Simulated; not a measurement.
Consider the ligand exchange at the Si–F bond: `C[Si](F)(S)Cl` + NH₃ → `C[Si](N)(S)Cl` + H–F.

Isolated molecules relaxed with PBE0-D4/def2-TZVP; ΔE leaves out vibrations. CBS: MP2 limit from def2 TZ/QZ plus the TZ coupled-cluster correction, frozen cores. This one scheme is used for every species. DFT in def2-TZVPP. B3LYP here is the variant with VWN-RPA as its local correlation; programs differ in this. One conformer a species, not always the lowest.

| level | ΔE (kJ/mol) | difference from CCSD(T)/CBS |
| --- | --- | --- |
| PBE-D4 | 75.9 | -0.4 |
| r2SCAN-D4 | 83.9 | 7.6 |
| PBE0-D4 | 74.3 | -2.0 |
| B3LYP-D4 | 80.6 | 4.3 |
| ωB97X-V | 81.3 | 5.0 |
| ωB97M-V | 80.5 | 4.2 |
| B2PLYP | 84.4 | 8.1 |
| PBE | 80.8 | 4.5 |
| r2SCAN | 85.3 | 9.0 |
| PBE0 | 78.7 | 2.4 |
| B3LYP | 88.3 | 12.0 |
| HF/def2-TZVPP | 91.3 | 15.0 |
| MP2/def2-TZVPP | 74.0 | -2.3 |
| SCS-MP2/def2-TZVPP | 78.9 | 2.6 |
| CCSD/def2-TZVPP | 79.8 | 3.5 |
| CCSD(T)/def2-TZVPP | 78.0 | 1.7 |
| HF/def2-QZVPP | 92.8 | 16.5 |
| MP2/def2-QZVPP | 73.5 | -2.8 |
| SCS-MP2/def2-QZVPP | 78.4 | 2.1 |
| HF/CBS(def2) | 93.0 | 16.7 |
| MP2/CBS(def2) | 72.3 | -4.0 |
| CCSD/CBS(def2) | 78.1 | 1.8 |
| CCSD(T)/CBS | 76.3 | 0 |

Largest T1 diagnostic among the species: 0.011.

In def2-TZVPP, CCSD(T) changes the Hartree–Fock value by −13.3 kJ/mol (the triples alone add −1.8 kJ/mol) and MP2 changes it by −17.3 kJ/mol. The D4 term adds −7.8 kJ/mol with B3LYP and −4.3 kJ/mol with PBE0; it sums over pairs of atoms, weighted by their polarisabilities, and B3LYP, whose exchange is more repulsive, gets the larger term.

CCSD(T)/CBS has its own doubt, a few kJ/mol and more with outer-core shells, so smaller differences from it don't rank the levels.

Wall times of runs on species here (2 to 11 atoms): B97M-V/def2-TZVPP single point (3 runs), 0.45 to 13 s each; PBE0-D4/def2-TZVPP single point (4 runs), 0.15 to 7 s each; r2SCAN-D4/def2-TZVPP single point (4 runs), 0.5 to 8.1 s each; PBE0-D4/def2-TZVP vibrational analysis (3 runs), 1.2 s to 3.5 min each; PBE0-D4/def2-TZVP relaxation (4 runs), 0.76 to 43 s each; CCSD(T)/def2-TZVPP single point (4 runs), 0.25 s to 3.3 min each. They ran on 2 to 4 threads of AMD EPYC 7R13 or Arm Neoverse V1 (where recorded). Some hosts were shared, and the program was a development build.
